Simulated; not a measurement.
# Ligand exchange: C3H6CuN + C2H8GaN → C2H5CuN2 + C3H9Ga

Species: C3H6CuN `CC#[N+][Cu-][CH3]`, singlet; C2H8GaN `C[CH2][GaH][NH2]`, singlet; C2H5CuN2 `CC#[N+][Cu-][NH2]`, singlet; C3H9Ga `C[CH2][GaH][CH3]`, singlet. The partners trade CH3 for NH2: Cu–CH3 and Ga–NH2 bonds give way to Cu–NH2 and Ga–CH3.

Shapes, held fixed at every level: PBE0-D4/def2-TZVP. Flexible molecules stand in one conformer, not always the lowest. Programs: an electronic-structure code. Electronic energies: no zero-point or thermal term.

**Question.** Estimate ΔE of this reaction.

**Answer.** wB97M-V/def2-TZVPP gives ΔE = +39.7 kJ/mol; the levels span +34.0 to +56.9. The median of the levels is +38.2. No measured value is set beside it here. Relativity is left out for Cu, Ga.

| level | kind | ΔE (kJ/mol) |
| --- | --- | --- |
| HF/def2-SVP | Hartree–Fock | +56.9 |
| HF/def2-TZVPP | Hartree–Fock | +42.2 |
| PBE-D4/def2-TZVPP | GGA | +34.0 |
| B3LYP-D4/def2-TZVPP | global hybrid | +38.2 |
| PBE0-D4/def2-TZVPP | global hybrid | +36.4 |
| wB97X-V/def2-TZVPP | range-separated hybrid | +37.2 |
| wB97M-V/def2-TZVPP | range-separated hybrid | +39.7 |

Time and hardware: 30 timed runs behind this (inputs of 10 to 13 atoms) took 1.7 s to 3.2 min of wall time each (median 8.3 s), on 2 to 4 threads of various AMD EPYC, Arm Neoverse and Intel Xeon processors (where recorded), plus one NVIDIA H100 GPU for 6 of the runs. Some hosts and some GPUs were shared, so the times are rough. The program was a development build.
